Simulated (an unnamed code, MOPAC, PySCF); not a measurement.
Noncovalent pair: H2O (SMILES O) (first 3 atoms) with CHF3 (SMILES FC(F)F); geometry from B3LYP-D3(BJ)/def2-TZVP.
(charge 0, multiplicity 1):
```tsv
atom	x (Å)	y (Å)	z (Å)
O	0.2083	-0.0571	0.0333
H	0.3308	0.7735	-0.4386
H	0.6940	-0.7178	-0.4716
F	0.6161	1.1412	3.6673
C	0.2246	-0.0891	3.2898
F	-0.8986	-0.3928	3.9617
F	1.1799	-0.9607	3.6601
H	0.0644	-0.1280	2.2133
```

```tsv
level	interaction energy (kJ/mol)	minus MP2/CBS(aug-cc-pVTZ, aug-cc-pVQZ) + ΔCCSD(T)/aug-cc-pVDZ	cost
AM1	-13.6	1.4	-
HF/3-21G (no counterpoise)	-37.0	-22.0	-
SVWN5/def2-TZVPPD	-20.8	-5.7	×0.8
r2SCAN/def2-TZVPPD	-12.6	2.5	×2
B97M-V/def2-TZVPPD	-13.9	1.1	×3
B3LYP/3-21G (no counterpoise)	-40.6	-25.5	-
B3LYP-D4/def2-TZVPPD	-14.9	0.1	×1
PBE0-D4/def2-TZVPPD	-15.3	-0.3	×1
BHLYP-D3(BJ)/def2-TZVPPD	-16.9	-1.8	×2
M06-2X/6-31G* (no counterpoise)	-20.1	-5.1	-
MP2/aug-cc-pVTZ	-14.0	1.1	×2
SCS-MP2/aug-cc-pVQZ	-13.2	1.8	-
CCSD(T)/aug-cc-pVDZ	-13.2	1.9	×20
MP2/CBS(aug-cc-pVTZ, aug-cc-pVQZ) + ΔCCSD(T)/aug-cc-pVDZ	-15.0	0.0	×20
```

 The comparison column counts from a level with limits of its own.

The rows run from -40.6 (B3LYP/3-21G (no counterpoise)) to -12.6 kJ/mol (r2SCAN/def2-TZVPPD). The 3 functionals in def2-TZVPPD without D3 or D4 span 8.2, from SVWN5 to r2SCAN.

Counterpoise-corrected where a basis set is named; no monomer relaxation. Rows marked so take none.

Correlated levels freeze the cores. CBS(a, b) extrapolates the correlation energy as X⁻³ and adds the Hartree–Fock energy of set b. Rows in 3-21G, 6-31G* carry no dispersion term and start afresh at each structure (6-31G* with six Cartesian d functions). The state that AM1 reach isn't checked.

Run with the unnamed code; MOPAC for AM1 (differences of heats of formation); PySCF for 3-21G rows, 6-31G* rows, the dispersion terms. Values without a source in brackets are computed.

Costs are rough ratios of core time to PBE/def2-TZVPPD (about 7 s over the structures, on one shared machine); a dash marks a level with no comparable run of its own.
